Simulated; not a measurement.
Reaction (ligand exchange at the Si–O bond): `CCO[SiH2]Cl` + `N[Si](O)(O)F` → `O[Si](O)(F)N[SiH2]Cl` + `CCO`

Program: an electronic-structure code. Geometries: PBE0-D4/def2-TZVP. ΔE: electronic, gas phase. CCSD(T)/CBS is the MP2 limit (def2-TZVPP, def2-QZVPP) plus CCSD(T) − MP2 in def2-TZVPP, frozen cores. DFT in def2-TZVPP. B3LYP here is the variant with VWN-RPA as its local correlation; programs differ in this. One conformer a species, not always the lowest.

Q: Is it downhill or uphill in electronic energy at CCSD(T)/CBS, and by how much? (Estimate.)

A: the program gave: Uphill: ΔE = +38.1 kJ/mol.

Q: What do these levels give: B3LYP-D4, ωB97M-V, B2PLYP, r2SCAN, SCS-MP2/def2-TZVPP, SCS-MP2/def2-QZVPP? (An estimate is asked.)

A: Computed: B3LYP-D4 37.6, ωB97M-V 37.1, B2PLYP 41.9, r2SCAN 38.8, SCS-MP2/def2-TZVPP 40.1, SCS-MP2/def2-QZVPP 40.7 kJ/mol.

Largest T1 diagnostic among the species: 0.011.

The D4 term adds −5.1 kJ/mol with B3LYP and −3.0 kJ/mol with PBE0; it sums over pairs of atoms, weighted by their polarisabilities, and B3LYP, whose exchange is more repulsive, gets the larger term. In def2-TZVPP, CCSD(T) changes the Hartree–Fock value by −8.2 kJ/mol (the triples alone add −1.1 kJ/mol) and MP2 changes it by −6.8 kJ/mol.

Wall-clock times of runs on species here: PBE0-D4/def2-TZVP vibrational analysis (3 runs), 61 s to 5.1 min each. They ran on 2 to 4 threads of Arm Neoverse N1 or Intel Xeon 6975P-C (where recorded). Some shared hosts; development build.
